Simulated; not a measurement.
# Abstraction of F: C2H2F2Si + SiH2(CH3)(SiH2) → C2H2FSi + CH7FSi2

Species: C2H2F2Si `C#C[SiH](F)F`, singlet; SiH2(CH3)(SiH2), doublet; C2H2FSi `C#C[SiH]F`, doublet; CH7FSi2 `C[SiH2][SiH2]F`, singlet. A radical takes F: the energy is the difference in strength between two Si–F bonds in different surroundings.

Shapes, held fixed at every level: PBE0-D4/def2-TZVP. Flexible molecules stand in one conformer, not always the lowest. Programs: an electronic-structure code. The zero-point and thermal change to 298 K, harmonic and unscaled (PBE0-D4/def2-TZVP), is +0.4 kJ/mol.

(1) Estimate ΔH(298 K) of this reaction.

Results:

(1) The highest level, CCSD(T)/CBS estimate, gives ΔH(298 K) = +62.2 kJ/mol; the levels span +54.6 to +74.5. The column of differences is taken from that level and isn't an error. No measured value is set beside it here. Spin contamination: C2H2FSi (⟨S²⟩ up to 0.82). Open shells run unrestricted. The CBS estimate extrapolates MP2 from def2-TZVPP and def2-QZVPP and adds CCSD(T) − MP2 in the triple-zeta set, cores frozen.

| level | kind | ΔH(298 K) (kJ/mol) | less CCSD(T)/CBS estimate |
| --- | --- | --- | --- |
| MP2/def2-TZVPP | perturbation theory | +74.5 | +12.3 |
| HF/def2-SVP | Hartree–Fock | +58.7 | -3.5 |
| wB97X-V/def2-TZVPP | range-separated hybrid | +54.6 | -7.6 |
| CCSD/def2-SVP | coupled cluster or CI | +66.1 | +3.9 |
| CCSD(T)/def2-TZVPP | coupled cluster or CI | +64.6 | +2.4 |
| CCSD/def2-TZVPP | coupled cluster or CI | +64.7 | +2.5 |
| CCSD(T)/CBS estimate | coupled cluster or CI | +62.2 | 0.0 |

Wall-clock times with 6 to 11 atoms in the input, where recorded: CCSD(T)/def2-SVP single point (4 runs), 1.9 to 8.5 s each; wB97X-V/def2-TZVPP single point (4 runs), 5.5 to 18 s each; CCSD(T)/def2-TZVPP single point (4 runs), 29 s to 3.1 min each; PBE0-D4/def2-TZVP vibrational analysis (4 runs), 67 s to 2.3 min each. They ran on 2 to 4 threads of AMD EPYC 7B13 or Arm Neoverse V1 (where recorded). This isn't a like-for-like benchmark. Some hosts were shared, and the program was a development build.
